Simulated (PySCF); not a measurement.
Isomers C$_{6}$H$_{8}$O:

A. SMILES C=C1C=C1OCC
B. `CC=C=CC(C)=O`
C. SMILES C(C#C)(=C)OCC

Spectrum 1. ¹H NMR (400 MHz, computed): δ 5.78 (m, 1H), 5.73 (m, 1H), 2.27 (s, 3H), 1.95 (m, 3H). ¹³C{¹H} NMR (computed): δ 226.8 (C), 200.9 (C), 100.8 (CH), 95.9 (CH), 29.7 (CH3), 17.3 (CH3).

Spectrum 2. ¹H NMR (400 MHz, computed): δ 4.89 (d, J = 4.0 Hz, 1H), 4.42 (d, J = 4.0 Hz, 1H), 3.68 (q, J = 7.3 Hz, 2H), 2.38 (s, 1H), 1.43 (t, J = 7.3 Hz, 3H). ¹³C{¹H} NMR (computed): δ 152.4 (C), 98.1 (CH2), 85.0 (C), 83.3 (CH), 65.4 (CH2), 17.2 (CH3).

Spectrum 3. ¹H NMR (400 MHz, computed): δ 5.80 (s, 1H), 4.52 (q, 2H), 3.71 (m, 1H), 3.55 (m, 1H), 1.45 (t, 3H). ¹³C{¹H} NMR (computed): δ 158.9 (C), 126.5 (C), 97.0 (CH), 73.5 (CH2), 58.3 (CH2), 17.5 (CH3).

Computed data (PySCF): coordinates at the GFN2-xTB level, NMR shieldings at PBE0/pcSseg-1/GIAO, spin–spin couplings from B3LYP/pcJ-1 (spin–dipole term left out of most H,H and C,H couplings). Single conformer, no relativistic terms, no solvent, equivalent nuclei averaged.

Scale: TMS for ¹H (σ = 31.72 ppm), ¹³C (σ = 186.93 ppm) (reference shieldings calculated alike). Multiplet labels drop J under 1 Hz and among equivalent protons, and merge close values. Unscaled 3J(H,H) run several per cent high. Where no couplings were computed, multiplicities follow the n + 1 count of equivalent neighbours, and m marks all less simple cases (inequivalent or close neighbours, rings, F or P nearby). Shifts are as computed. Against solution values, carbons near 30 ppm lie about +3 ppm off and those near 130 ppm about +5 ppm. Of 1211 compounds with measured shifts, 218 miss one by over three times the rms of a fit or turn the order of signals round; such compounds aren't used in these exercises.

**Question.** Which spectrum belongs to which compound?

**Answer.** 1–B, 2–C, 3–A.

- Spectrum 1 (B): 6 ¹³C signals; δC 226.8 is a central carbon of an allene; δC 200.9 is a ketone carbonyl carbon.
- Spectrum 2 (C): 6 ¹³C signals; δC 152.4 is an alkene carbon bearing oxygen; δC 98.1 is a β carbon of an enol-ether or enamine type C=C.
- Spectrum 3 (A): 6 ¹³C signals; δC 158.9 is an alkene carbon bearing oxygen; δC 126.5 is a fully substituted alkene carbon.

Wall-clock times with 15 atoms in the input: PBE0/pcSseg-1 NMR shielding (3 runs), 17 to 21 s each; B3LYP/pcJ-1 indirect spin-spin coupling (2 runs), 39 to 49 s each. They ran on one thread of Arm Neoverse V2 (where recorded). This isn't a like-for-like benchmark. Some hosts were shared with other jobs.
